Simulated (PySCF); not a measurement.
Two species compared at the same levels of theory.

First species: C5H11NOSi2.
SMILES with atom numbers: `[CH3:1][O:2]/[C:3]([C:4]#[N:5])=[CH:6]\[SiH2:7][SiH2:8][CH3:9]` (hydrogens: H10, H11, H12 on C1; H13 on C6; H14, H15 on Si7; H16, H17 on Si8; H18, H19, H20 on C9)

Second species: C4H12FNSi2.
Atom-mapped SMILES: `[CH3:1][NH:2][C@@:3]1([CH3:4])[CH2:5][Si@H:6]([F:7])[SiH2:8]1` (hydrogens: H9, H10, H11 on C1; H12 on N2; H13, H14, H15 on C4; H16, H17 on C5; H18 on Si6; H19, H20 on Si8)

Levels: PBE0/pcSseg-1 for dipole moment, HOMO energy, LUMO energy and HOMO–LUMO gap; GFN2-xTB for rotational constant A and rotational constant C. Geometries: GFN2-xTB. All species are isolated and taken at one optimised geometry, non-relativistic unless stated. Electronic properties by PySCF.

The conformers computed, where there is a choice (atom-mapped SMILES and torsion angles):
- `[CH3:1][O:2]/[C:3]([C:4]#[N:5])=[CH:6]\[SiH2:7][SiH2:8][CH3:9]`: C1–O2–C3–C4 -4°, C3–C6–Si7–Si8 75°, C6–Si7–Si8–C9 -67°
- `[CH3:1][NH:2][C@@:3]1([CH3:4])[CH2:5][Si@H:6]([F:7])[SiH2:8]1`: C1–N2–C3–C4 58°

```csv
property,column X,column Y
dipole moment,2.64 D,2.24 D
HOMO energy,-7.23 eV,-6.32 eV
LUMO energy,-1.67 eV,-0.72 eV
HOMO–LUMO gap,5.56 eV,5.60 eV
rotational constant A,1.764 GHz,2.599 GHz
rotational constant C,0.558 GHz,0.825 GHz
```

(1) Which column belongs to which species?

(2) How does each property change from the first species to the second?

Results:

(1) Column X is the first species and column Y the second. The first has 20 atoms and 84 electrons, the second 20 and 80.

(2) dipole moment -0.40 D; HOMO energy +0.91 eV; LUMO energy +0.95 eV; HOMO–LUMO gap +0.04 eV; rotational constant A +0.835 GHz; rotational constant C +0.267 GHz.

On the first: In atomic units the dipole is 1.04 e·bohr (1 au = 2.5417 D). GFN2-xTB frequencies show an imaginary mode (22i cm⁻¹), so this geometry is no minimum at that level.

On the second: A dipole of 2.24 D is allowed in C1, and pure rotational transitions are dipole-allowed. The dipole equals about 7.5 × 10⁻³⁰ C·m (1 D = 3.33564 × 10⁻³⁰ C·m). GFN2-xTB frequencies show an imaginary mode (35i cm⁻¹), so this geometry is no minimum at that level.

Run times: of two timed runs behind this (PBE0/pcSseg-1 NMR shielding; inputs of 20 atoms), the shorter took 54 s of wall time and the longer 85 s, on one thread of Arm Neoverse N1 or Arm Neoverse V1. The hosts were shared, so the times are rough.
